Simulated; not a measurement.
Gas-phase electronic energies from the program, PBE0-D4/def2-TZVP geometries. CCSD(T)/CBS adds triple-zeta CCSD(T) − MP2 to the extrapolated MP2 energy (def2 sets, frozen cores). Double bonds are as drawn, so ΔE can hold a change between cis and trans. Functionals use def2-TZVPP. For Se outer-core shells are correlated without core-valence functions, which leaves a few kJ/mol of doubt a bond. Scalar relativity is left out up to krypton. One conformer a species, not always the lowest.

Reaction (ligand exchange at a B–C bond): `CB/C(F)=C\O` + `NC=[Se]` → `CBNC=[Se]` + `O/C=C\F`

CCSD(T)/CBS gives -95.8 kJ/mol.

Another level gave -91.2 kJ/mol. Which?
A. CCSD(T)/def2-TZVPP
B. HF/def2-TZVPP
C. PBE0/def2-TZVPP
D. PBE/def2-TZVPP

B. HF/def2-TZVPP -91.2, CCSD(T)/def2-TZVPP -96.6, PBE0 -82.4, PBE -77.7 kJ/mol.

Largest T1 diagnostic among the species: 0.017.

In def2-TZVPP, CCSD(T) changes the Hartree–Fock value by −5.4 kJ/mol (the triples alone add +0.1 kJ/mol) and MP2 changes it by −5.5 kJ/mol. From PBE to PBE0 (25 % exact exchange), in def2-TZVPP and without D4, ΔE moves by −4.7 kJ/mol.

CCSD(T)/CBS has its own doubt, a few kJ/mol and more with outer-core shells, so smaller differences from it don't rank the levels.

Wall times of runs on species here (6 to 12 atoms): PBE0-D4/def2-TZVPP single point (4 runs), 1.9 to 3 s each; CCSD(T)/def2-TZVPP single point (4 runs), 32 s to 3.7 min each. They ran on 2 to 4 threads of Arm Neoverse V1 or Arm Neoverse V2. The hosts were shared, so the times are rough. The program was a development build.
